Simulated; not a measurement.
Species: Ti III. Configuration: [Ar] 3d1.75 4f0.25 (fractional occupations, a model configuration).

All-electron calculation, scalar-relativistic Kohn-Sham, r2SCAN, spin-unpolarised, spherical densities, finite nucleus; meta-GGA in the generalised Kohn-Sham scheme; Fermi nuclear charge, rms radius 3.5921 fm. Program: a radial shooting solver on a logarithmic mesh with Libxc functionals.

Energy parts (hartree):
| part | energy |
|---|---|
| total | -852.83331 |
| kinetic | 860.07525 |
| electron-nucleus | -2013.73491 |
| Hartree | 342.50309 |
| exchange-correlation | -41.67675 |

Orbitals (lengths in bohr, moments of r in powers of bohr; <r^-3> diverges for s and p1/2):
orbital  occ.  eigenvalue (hartree)      <r>    <r^-3>      <r^4>     <r^2>
1s          2             -180.3711  0.06960         -  0.0001096  0.006517
2s          2             -20.70253   0.3239         -    0.02721    0.1241
2p          6             -17.20536   0.2895     265.1    0.02208    0.1034
3s          2              -3.06850    1.005         -      2.167     1.162
3p          6              -2.15270    1.078     30.26      3.187     1.362
3d       1.75              -0.79477    1.378     2.251      13.14     2.402
4f       0.25              -0.17658    7.248  0.005942       4865     58.16

The highest occupied level is 4f at -4.805 eV. The electron density at the nucleus is 8530 e/bohr^3 (large components only).

Timing: the calculation behind this took 0.09 s of wall time on one thread (processor not recorded).
